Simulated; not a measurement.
Kinetic energies: the exact non-interacting value of the Kohn-Sham orbitals and orbital-free approximations, as 100 (|E| - |E exact|)/|E exact|, negative where the magnitude is too small. Species: Ra2+ [Rn]; Lr+ [Rn] 5f14 7s2; Re2+ [Xe] 4f14 5d5; Cs+ [Xe]; Rf4+ [Rn] 5f14. Method: non-relativistic Kohn-Sham, PBE, spin-polarised, spherical densities, point nucleus; computed with a radial shooting solver on a logarithmic mesh with Libxc functionals. Every spin shell is full or empty, so the densities are truly spherical. Functionals are evaluated on that one density, not self-consistently.

| functional | Ra2+ | Lr+ | Re2+ | Cs+ | Rf4+ |
|---|---|---|---|---|---|
| exact (hartree) | 23092.8 | 33556.7 | 15783.4 | 7553.29 | 34333.0 |
| Thomas-Fermi | -4.46 | -4.24 | -4.75 | -5.17 | -4.23 |
| von Weizsacker | -65.72 | -67.50 | -63.79 | -59.72 | -67.60 |
| TF + vW | +29.82 | +28.26 | +31.46 | +35.11 | +28.17 |
| TF + vW/9 | -0.65 | -0.63 | -0.72 | -0.69 | -0.63 |
| APBEK | +0.06 | +0.06 | +0.02 | +0.09 | +0.06 |
| revAPBEK | +0.19 | +0.18 | +0.16 | +0.26 | +0.18 |
| Thakkar | -0.79 | -0.84 | -0.79 | -0.63 | -0.84 |
| Pearson | -0.79 | -0.76 | -0.89 | -0.91 | -0.75 |
| LKT | +15.36 | +14.48 | +16.29 | +18.48 | +14.43 |
| PG1 | +11.97 | +11.26 | +12.70 | +14.49 | +11.22 |
| Ernzerhof | -0.45 | -0.45 | -0.51 | -0.43 | -0.45 |

Time and hardware: 5 timed runs behind this needed 0.45 to 0.83 s of wall time each (median 0.7 s), on one thread (processor not recorded).
